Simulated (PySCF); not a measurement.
## Core-level binding energies of Cu(SMe2)(SiH3)

Cu(SMe2)(SiH3), C₂H₉CuSSi (singlet state).
Bonds: Cu1–S2, Cu1–Si11, S2–C3, S2–C4. Hydrogens: H5, H6, H7 on C3; H8, H9, H10 on C4; H12, H13, H14 on Si11.

Theory: delta-SCF UKS SCAN, pcX-2 on the ionised atom (unc-x2c-TZVPall on a metal), pcseg-1 elsewhere, spin-free X2C in PySCF. Vertical ΔSCF values, vacuum level as zero.

Q: Give the core binding energies atom by atom.

A: 
| atom(s) | bonded to | level | binding energy (eV) | 2p1/2 (eV) | count |
| --- | --- | --- | --- | --- | --- |
| S2 | 2 C and Cu | S 1s | 2478.32 | – | 1 |
| Si11 | 3 H and Cu | Si 1s | 1844.48 | – | 1 |
| Cu1 | S and Si | Cu 2p3/2 | 937.54 | 958.20 | 1 |
| C3/C4 | S and 3 H | C 1s | 291.95 | – | 2 |
| Si11 | 3 H and Cu | Si 2p3/2 | 104.72 | 105.34 | 1 |

Q: Express the binding energy of C 1s of C3/C4 in atomic units and per mole.

A: 291.95 eV = 10.7290 Eh = 28169 kJ/mol.

The first atom of each set that the bonding makes equivalent was ionised and stands for the set. Not every level is listed. The 2p values add to the ΔSCF energy of one spin-free hole a correction within the shell (spin–orbit coupling, ligand field). 2p1/2 minus 2p3/2 (ligand field included): Cu 20.66 eV, Si 0.62 eV. Satellites of the metal's 2p lines aren't described. Geometry: PBE0-D3(BJ)/def2-SVP; no solvent, vibrations or thermal averaging. Metal 2p energies of this one-determinant scheme are less reliable than its 1s energies.

Time and hardware: the PySCF run behind this (14 atoms in its input) took 71 s on one thread of Arm Neoverse V1, with a peak memory of 0.66 GiB. The host was shared with other jobs.
